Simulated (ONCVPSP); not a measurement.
# Building the ONCV potential for Tb (PBE, scalar-relativistic).

ONCVPSP 4.0.1 was run on this input:

```
# ATOM AND REFERENCE CONFIGURATION
# atsym  z   nc   nv     iexc    psfile
  Tb 65.00    9    5        4      upf
#
#   n    l    f
    1    0    2.00
    2    0    2.00
    2    1    6.00
    3    0    2.00
    3    1    6.00
    3    2   10.00
    4    0    2.00
    4    1    6.00
    4    2   10.00
    4    3    9.00
    5    0    2.00
    5    1    6.00
    5    2    1.00
    6    0    1.00
#
# PSEUDOPOTENTIAL AND OPTIMIZATION
# lmax
    3
#
#   l,   rc,      ep,       ncon, nbas, qcut
    0    2.10    0.00    4    9    6.00
    1    1.45    0.00    5    8    5.00
    2    3.75    0.00    5    9    4.50
    3    1.25    0.00    4    8   12.60
#
# LOCAL POTENTIAL
# lloc, lpopt,  rc(5),   dvloc0
    4    3    1.15    4.00
#
# VANDERBILT-KLEINMAN-BYLANDER PROJECTORs
# l, nproj, debl
    0    2    2.50
    1    2    1.40
    2    2    3.30
    3    2    0.90
#
# MODEL CORE CHARGE
# icmod, fcfact, rcfact
    3    1.75    1.55
#
# LOG DERIVATIVE ANALYSIS
# epsh1, epsh2, depsh
   -3.00    5.00    0.02
#
# OUTPUT GRID
# rlmax, drl
    6.00    0.01
#
# TEST CONFIGURATIONS
# ncnf
    4
# nvcnf
#   n    l    f
    5
    4    3    9.00
    5    0    2.00
    5    1    6.00
    5    2    0.00
    6    0    2.00
#
    5
    4    3    9.00
    5    0    2.00
    5    1    6.00
    5    2    0.00
    6    0    1.00
#
    5
    4    3    9.00
    5    0    2.00
    5    1    6.00
    5    2    0.00
    6    0    0.00
#
    5
    4    3   10.00
    5    0    2.00
    5    1    6.00
    5    2    0.00
    6    0    0.00
#
```

Command:

```bash
oncvpsp.x < Tb.dat > Tb.out
```

Resulting log (shortened: citation, most of the input echo, consistency checks and plot data are left out):

```
ONCVPSP  (Optimized Norm-Conservinng Vanderbilt PSeudopotential)
scalar-relativistic version 4.0.1

sratom123: lschfb convergence ERROR n,l,iter=   4   3   4
```

The run stopped because the all-electron bound-state solver failed for one shell.

The run took about 0.09 s on one core of a shared server CPU.
